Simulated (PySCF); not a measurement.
All values below come from PBE0-D4/def2-TZVP // PBE0-D4/def2-SVP (PySCF).

```python
import json, numpy as np
from pyscf import gto, dft
from fastk import lowrank_exchange
atoms = """
Si     0.991099     1.465976     0.672667
C      0.000000    -0.000000     0.000000
Si     1.142607    -1.126282    -1.004879
Si    -1.394175     0.637360    -1.110807
Si    -0.739531    -0.977054     1.443019
H      1.584060     2.250704    -0.454304
H      2.098399     0.981493     1.553933
H      0.103885     2.368344     1.470196
H      2.251793    -1.640224    -0.142883
H      1.737067    -0.370831    -2.150905
H      0.376296    -2.291738    -1.545201
H     -2.308541     1.529996    -0.333246
H     -2.189154    -0.508082    -1.652505
H     -0.828539     1.413026    -2.257920
H      0.348286    -1.489294     2.332810
H     -1.527214    -2.140819     0.930501
H     -1.646339    -0.102575     2.249524
"""
def scf(charge, spin, dm0=None):
    mol = gto.M(atom=atoms, basis='def2-tzvp', ecp={}, charge=charge, spin=spin, verbose=4, max_memory=5040)
    mf = dft.KS(mol, xc='pbe0').density_fit(auxbasis="def2-universal-jkfit")
    mf.disp = 'd4'
    mf.grids.level = 3
    mf.conv_tol = 1e-8
    mf.max_cycle = 60
    mf.kernel(dm0)
    if not mf.converged:
        mf = mf.newton().run(mf.mo_coeff, mf.mo_occ).undo_soscf()
    return mf
mf = scf(0, 0)
lowrank_exchange(mf)  # same exchange matrices as the stock routine, built faster for response steps
e, occ = np.ravel(mf.mo_energy), np.ravel(mf.mo_occ)
ev = 27.211386245988
occupied, empty = np.sort(e[occ > 0]) * ev, np.sort(e[occ == 0]) * ev
print("highest occupied levels (eV):", np.round(occupied[-6:], 3))
print("lowest empty levels (eV):", np.round(empty[:6], 3))
res = dict(converged=bool(mf.converged), energy=mf.e_tot, dispersion=float(mf.get_dispersion()) if mf.do_disp() else 0.0, nlc=bool(mf.do_nlc()), nao=mf.mol.nao, cycles=mf.cycles,
           occupied=occupied[-8:].tolist(), empty=empty[:8].tolist(), dipole=mf.dip_moment().tolist(), s2=float(mf.spin_square()[0]),
           mulliken=mf.mulliken_pop(verbose=3)[1].tolist(), meta_lowdin=mf.mulliken_meta(verbose=3)[1].tolist())
mf.grids = dft.gen_grid.Grids(mf.mol).set(level=1).build()  # coarser grid for the response steps
for singlet, n in ((True, 6), (False, 3)):
    td = mf.TDA(); td.singlet = singlet; td.nstates = n; td.conv_tol = 1e-4; td.kernel(); td.analyze(verbose=3)
    res["singlets" if singlet else "triplets"] = dict(e=(td.e * ev).tolist(), converged=np.ravel(td.converged).tolist(), f=td.oscillator_strength().tolist() if singlet else None)
dm = mf.make_rdm1()
res["vertical"] = []
for charge, spin in [(1, 1)]:
    ion = scf(charge, spin, np.array([dm / 2, dm / 2]) if dm.ndim == 2 else dm.sum(0))
    res["vertical"].append(dict(charge=charge, spin=spin, energy=ion.e_tot, converged=bool(ion.converged), s2=float(ion.spin_square()[0]), homo=float(np.ravel(ion.mo_energy)[np.ravel(ion.mo_occ) > 0].max() * ev)))
json.dump(res, open("result.json", "w"))
```

Output (fastk is a local helper that only speeds up exchange builds; the second block of atomic charges is the meta-Löwdin one):

```
nuclear repulsion = 449.478359756401
number of shells = 111
number of NR pGTOs = 394
number of NR cGTOs = 251
basis = def2-tzvp
ecp = {}

******** <class 'pyscf.df.df_jk.DFRKS'> ********
method = DFRKS
initial guess = minao
damping factor = 0
level_shift factor = 0
DIIS = <class 'pyscf.scf.diis.CDIIS'>
diis_start_cycle = 1
diis_space = 8
diis_damp = 0
SCF conv_tol = 1e-08
SCF conv_tol_grad = None
SCF max_cycles = 60
direct_scf = False
XC library pyscf.dft.libxc version 7.1.2
    S. Lehtola, C. Steigemann, M. J. T. Oliveira, and M. A. L. Marques,  SoftwareX 7, 1–5 (2018)
XC functionals = pbe0
    C. Adamo and V. Barone,  J. Chem. Phys. 110, 6158 (1999)
    M. Ernzerhof and G. E. Scuseria,  J. Chem. Phys. 110, 5029 (1999)
radial grids:
    Treutler-Ahlrichs [JCP 102, 346 (1995); DOI:10.1063/1.469408] (M4) radial grids

becke partition: Becke, JCP 88, 2547 (1988); DOI:10.1063/1.454033
grids dens level: 3
symmetrized grids: False
small_rho_cutoff = 0
Initial guess from minao.
tot grids = 208536
******** <class 'pyscf.df.df.DF'> ********
auxbasis = def2-universal-jkfit
Calc dispersion correction with DFTD4.
Parameters: xc=pbe0, atm=True
init E= -1202.58276767591
  HOMO = -0.340457093137179  LUMO = -0.0574126578644924  gap/eV = 7.70203
cycle= 1 E= -1202.77962813202  delta_E= -0.197  |g|= 0.373  |ddm|=  2.9
  HOMO = -0.282988018248177  LUMO = -0.00152947171377071  gap/eV = 7.65888
cycle= 2 E= -1202.75335420516  delta_E= 0.0263  |g|= 0.458  |ddm|= 0.562
  HOMO = -0.331613786767288  LUMO = -0.0161748310477366  gap/eV = 8.58353
cycle= 3 E= -1202.80696659775  delta_E= -0.0536  |g|= 0.0861  |ddm|= 0.355
  HOMO = -0.322068574957226  LUMO = -0.0113848702711214  gap/eV = 8.45413
cycle= 4 E= -1202.80900779478  delta_E= -0.00204  |g|= 0.014  |ddm|= 0.0745
  HOMO = -0.32448995932865  LUMO = -0.0127671768446974  gap/eV = 8.48241
cycle= 5 E= -1202.80905312401  delta_E= -4.53e-05  |g|= 0.0016  |ddm|= 0.0145
  HOMO = -0.324082137924444  LUMO = -0.0124367439657281  gap/eV = 8.48030
cycle= 6 E= -1202.80905415126  delta_E= -1.03e-06  |g|= 0.000213  |ddm|= 0.00245
  HOMO = -0.324087285728672  LUMO = -0.0124419696314937  gap/eV = 8.48030
cycle= 7 E= -1202.80905416458  delta_E= -1.33e-08  |g|= 1.88e-05  |ddm|= 0.000264
  HOMO = -0.324089478159689  LUMO = -0.0124429444456615  gap/eV = 8.48033
cycle= 8 E= -1202.80905416469  delta_E= -1.1e-10  |g|= 5.23e-06  |ddm|= 2.56e-05
  HOMO = -0.324088536445837  LUMO = -0.0124425117405566  gap/eV = 8.48032
Extra cycle  E= -1202.80905416469  delta_E= -4.09e-12  |g|= 3.93e-06  |ddm|= 7.92e-06
converged SCF energy = -1202.80905416469
highest occupied levels (eV): [-9.497 -9.497 -9.497 -8.819 -8.819 -8.819]
lowest empty levels (eV): [-0.339 -0.011 -0.011  0.994  0.994  0.994]
Calc dispersion correction with DFTD4.
Parameters: xc=pbe0, atm=True
Dipole moment(X, Y, Z, Debye):  0.00010, -0.00007,  0.00002
 ** Mulliken atomic charges  **
charge of    0Si =      0.07528
charge of    1C =     -0.23199
charge of    2Si =      0.07524
charge of    3Si =      0.07527
charge of    4Si =      0.07527
charge of    5H =     -0.00576
charge of    6H =     -0.00578
charge of    7H =     -0.00575
charge of    8H =     -0.00579
charge of    9H =     -0.00574
charge of   10H =     -0.00572
charge of   11H =     -0.00577
charge of   12H =     -0.00576
charge of   13H =     -0.00572
charge of   14H =     -0.00576
charge of   15H =     -0.00577
charge of   16H =     -0.00576
 ** Mulliken atomic charges  **
charge of    0Si =      0.45688
charge of    1C =     -0.82944
charge of    2Si =      0.45688
charge of    3Si =      0.45689
charge of    4Si =      0.45688
charge of    5H =     -0.08318
charge of    6H =     -0.08317
charge of    7H =     -0.08317
charge of    8H =     -0.08317
charge of    9H =     -0.08317
charge of   10H =     -0.08318
charge of   11H =     -0.08318
charge of   12H =     -0.08317
charge of   13H =     -0.08317
charge of   14H =     -0.08318
charge of   15H =     -0.08317
charge of   16H =     -0.08317
tot grids = 60496

******** <class 'pyscf.tdscf.rks.TDA'> for <class 'pyscf.df.df_jk.DFRKS'> ********
nstates = 6 singlet
deg_eia_thresh = 1.000e-03
wfnsym = None
conv_tol = 0.0001
eigh lindep = 1e-12
eigh level_shift = 0
eigh max_cycle = 100

Excitation energies (eV)
[7.30823305 7.30827649 7.30832789 7.52899651 7.52901055 7.52908443]

** Singlet excitation energies and oscillator strengths **
Excited State   1:      7.30823 eV    169.65 nm  f=0.0367
Excited State   2:      7.30828 eV    169.65 nm  f=0.0367
Excited State   3:      7.30833 eV    169.65 nm  f=0.0367
Excited State   4:      7.52900 eV    164.68 nm  f=0.0000
Excited State   5:      7.52901 eV    164.68 nm  f=0.0000
Excited State   6:      7.52908 eV    164.67 nm  f=0.0000

******** <class 'pyscf.tdscf.rks.TDA'> for <class 'pyscf.df.df_jk.DFRKS'> ********
nstates = 3 triplet
deg_eia_thresh = 1.000e-03
wfnsym = None
conv_tol = 0.0001
eigh lindep = 1e-12
eigh level_shift = 0
eigh max_cycle = 100

Excitation energies (eV)
[6.89757093 6.89759104 6.89771898]

** Triplet excitation energies and oscillator strengths **
Excited State   1:      6.89757 eV    179.75 nm  f=0.0000
Excited State   2:      6.89759 eV    179.75 nm  f=0.0000
Excited State   3:      6.89772 eV    179.75 nm  f=0.0000

nuclear repulsion = 449.478359756401
number of shells = 111
number of NR pGTOs = 394
number of NR cGTOs = 251
basis = def2-tzvp
ecp = {}

******** <class 'pyscf.df.df_jk.DFUKS'> ********
method = DFUKS
initial guess = minao
damping factor = 0
level_shift factor = 0
DIIS = <class 'pyscf.scf.diis.CDIIS'>
diis_start_cycle = 1
diis_space = 8
diis_damp = 0
SCF conv_tol = 1e-08
SCF conv_tol_grad = None
SCF max_cycles = 60
direct_scf = False
number electrons alpha = 37  beta = 36
XC library pyscf.dft.libxc version 7.1.2
    S. Lehtola, C. Steigemann, M. J. T. Oliveira, and M. A. L. Marques,  SoftwareX 7, 1–5 (2018)
XC functionals = pbe0
    C. Adamo and V. Barone,  J. Chem. Phys. 110, 6158 (1999)
    M. Ernzerhof and G. E. Scuseria,  J. Chem. Phys. 110, 5029 (1999)
radial grids:
    Treutler-Ahlrichs [JCP 102, 346 (1995); DOI:10.1063/1.469408] (M4) radial grids

becke partition: Becke, JCP 88, 2547 (1988); DOI:10.1063/1.454033
grids dens level: 3
symmetrized grids: False
small_rho_cutoff = 0
tot grids = 208536
******** <class 'pyscf.df.df.DF'> ********
auxbasis = def2-universal-jkfit
Calc dispersion correction with DFTD4.
Parameters: xc=pbe0, atm=True
init E= -1202.80713568872
  alpha nocc = 37  HOMO = -0.324089778526709  LUMO = -0.0124430852933972

WARN: beta  nocc = 36  HOMO -0.324090435394698 >= LUMO -0.324089778526709

WARN: HOMO -0.324089778526709 >= LUMO -0.324089778526709

cycle= 1 E= -1202.39012041846  delta_E= 0.417  |g|= 0.214  |ddm|= 0.399
  alpha nocc = 37  HOMO = -0.539618508809355  LUMO = -0.214204833514652
  beta  nocc = 36  HOMO = -0.534551897732356  LUMO = -0.503235513473168
  HOMO = -0.534551897732  LUMO = -0.503235513473  gap/eV = 0.85216
cycle= 2 E= -1202.33388587848  delta_E= 0.0562  |g|= 0.39  |ddm|= 0.49
  alpha nocc = 37  HOMO = -0.512714136672671  LUMO = -0.181335117635246
  beta  nocc = 36  HOMO = -0.50792626070932  LUMO = -0.453326935069409
  HOMO = -0.507926260709  LUMO = -0.453326935069  gap/eV = 1.48572
cycle= 3 E= -1202.42413830075  delta_E= -0.0903  |g|= 0.0316  |ddm|= 0.257
  alpha nocc = 37  HOMO = -0.507519611356174  LUMO = -0.174271588730778
  beta  nocc = 36  HOMO = -0.501533692347945  LUMO = -0.442331190799312
  HOMO = -0.501533692348  LUMO = -0.442331190799  gap/eV = 1.61098
cycle= 4 E= -1202.4248176075  delta_E= -0.000679  |g|= 0.0125  |ddm|= 0.0415
  alpha nocc = 37  HOMO = -0.507272329806704  LUMO = -0.174382026097414
  beta  nocc = 36  HOMO = -0.501343038844799  LUMO = -0.440682623793439
  HOMO = -0.501343038845  LUMO = -0.440682623793  gap/eV = 1.65065
cycle= 5 E= -1202.4249653111  delta_E= -0.000148  |g|= 0.00555  |ddm|= 0.0157
  alpha nocc = 37  HOMO = -0.508161930131522  LUMO = -0.1749052030141
  beta  nocc = 36  HOMO = -0.501921776160821  LUMO = -0.440289321310818
  HOMO = -0.501921776161  LUMO = -0.440289321311  gap/eV = 1.67710
cycle= 6 E= -1202.42501353868  delta_E= -4.82e-05  |g|= 0.00305  |ddm|= 0.0103
  alpha nocc = 37  HOMO = -0.508484656162116  LUMO = -0.175047967079146
  beta  nocc = 36  HOMO = -0.502142545681837  LUMO = -0.440171895568302
  HOMO = -0.502142545682  LUMO = -0.440171895568  gap/eV = 1.68631
cycle= 7 E= -1202.42503169726  delta_E= -1.82e-05  |g|= 0.00142  |ddm|= 0.00581
  alpha nocc = 37  HOMO = -0.508791704428132  LUMO = -0.175116749428317
  beta  nocc = 36  HOMO = -0.502279177529016  LUMO = -0.440124114288931
  HOMO = -0.502279177529  LUMO = -0.440124114289  gap/eV = 1.69133
cycle= 8 E= -1202.42504548883  delta_E= -1.38e-05  |g|= 0.00107  |ddm|= 0.00594
  alpha nocc = 37  HOMO = -0.509127216760437  LUMO = -0.175145167629055
  beta  nocc = 36  HOMO = -0.502376070198618  LUMO = -0.440070465715351
  HOMO = -0.502376070199  LUMO = -0.440070465715  gap/eV = 1.69542
cycle= 9 E= -1202.42506943022  delta_E= -2.39e-05  |g|= 0.00103  |ddm|= 0.0116
  alpha nocc = 37  HOMO = -0.509510315182189  LUMO = -0.175151158098124
  beta  nocc = 36  HOMO = -0.50248128712388  LUMO = -0.439978880343173
  HOMO = -0.502481287124  LUMO = -0.439978880343  gap/eV = 1.70078
cycle= 10 E= -1202.42509708567  delta_E= -2.77e-05  |g|= 0.000892  |ddm|= 0.0149
  alpha nocc = 37  HOMO = -0.510324675301735  LUMO = -0.175172475029972
  beta  nocc = 36  HOMO = -0.502582621197895  LUMO = -0.43939599766248
  HOMO = -0.502582621198  LUMO = -0.439395997662  gap/eV = 1.71940
cycle= 11 E= -1202.42515902999  delta_E= -6.19e-05  |g|= 0.000882  |ddm|= 0.0469
  alpha nocc = 37  HOMO = -0.510426045166402  LUMO = -0.175176207069439
  beta  nocc = 36  HOMO = -0.502590432646356  LUMO = -0.439489764244872
  HOMO = -0.502590432646  LUMO = -0.439489764245  gap/eV = 1.71706
cycle= 12 E= -1202.42516358916  delta_E= -4.56e-06  |g|= 0.000706  |ddm|= 0.00511
  alpha nocc = 37  HOMO = -0.510619316813491  LUMO = -0.175151206895436
  beta  nocc = 36  HOMO = -0.502546653298652  LUMO = -0.439777744967746
  HOMO = -0.502546653299  LUMO = -0.439777744968  gap/eV = 1.70803
cycle= 13 E= -1202.42517344689  delta_E= -9.86e-06  |g|= 0.000396  |ddm|= 0.0145
  alpha nocc = 37  HOMO = -0.510705900832552  LUMO = -0.175177256561571
  beta  nocc = 36  HOMO = -0.502558030536979  LUMO = -0.439516914937098
  HOMO = -0.502558030537  LUMO = -0.439516914937  gap/eV = 1.71544
cycle= 14 E= -1202.42517949801  delta_E= -6.05e-06  |g|= 0.000452  |ddm|= 0.0188
  alpha nocc = 37  HOMO = -0.510787807370746  LUMO = -0.175169298849714
  beta  nocc = 36  HOMO = -0.502557022099336  LUMO = -0.439861157061063
  HOMO = -0.502557022099  LUMO = -0.439861157061  gap/eV = 1.70604
cycle= 15 E= -1202.4251797204  delta_E= -2.22e-07  |g|= 0.000102  |ddm|= 0.00064
  alpha nocc = 37  HOMO = -0.510769885656205  LUMO = -0.17517090661911
  beta  nocc = 36  HOMO = -0.502559358983513  LUMO = -0.439727271482401
  HOMO = -0.502559358984  LUMO = -0.439727271482  gap/eV = 1.70975
cycle= 16 E= -1202.42518017446  delta_E= -4.54e-07  |g|= 0.000142  |ddm|= 0.00588
  alpha nocc = 37  HOMO = -0.510786842855709  LUMO = -0.175167240298639
  beta  nocc = 36  HOMO = -0.502557901864058  LUMO = -0.439817290111417
  HOMO = -0.502557901864  LUMO = -0.439817290111  gap/eV = 1.70726
cycle= 17 E= -1202.42518019612  delta_E= -2.17e-08  |g|= 3.96e-05  |ddm|= 0.000165
  alpha nocc = 37  HOMO = -0.510792327247484  LUMO = -0.175166417706043
  beta  nocc = 36  HOMO = -0.502555786032525  LUMO = -0.439849603058676
  HOMO = -0.502555786033  LUMO = -0.439849603059  gap/eV = 1.70632
cycle= 18 E= -1202.42518020705  delta_E= -1.09e-08  |g|= 8.28e-06  |ddm|= 0.000603
  alpha nocc = 37  HOMO = -0.510791864097153  LUMO = -0.175166075869285
  beta  nocc = 36  HOMO = -0.502557345176209  LUMO = -0.439847837195583
  HOMO = -0.502557345176  LUMO = -0.439847837196  gap/eV = 1.70641
cycle= 19 E= -1202.42518020893  delta_E= -1.88e-09  |g|= 4.24e-06  |ddm|= 0.000278
  alpha nocc = 37  HOMO = -0.510791373975429  LUMO = -0.175165911324799
  beta  nocc = 36  HOMO = -0.502557661581438  LUMO = -0.439846873690918
  HOMO = -0.502557661581  LUMO = -0.439846873691  gap/eV = 1.70645
Extra cycle  E= -1202.42518020897  delta_E= -4.41e-11  |g|= 4.33e-06  |ddm|= 1.12e-05
converged SCF energy = -1202.42518020897  <S^2> = 0.75502779  2S+1 = 2.0050215
```

Cost: very roughly 5 core-minutes.
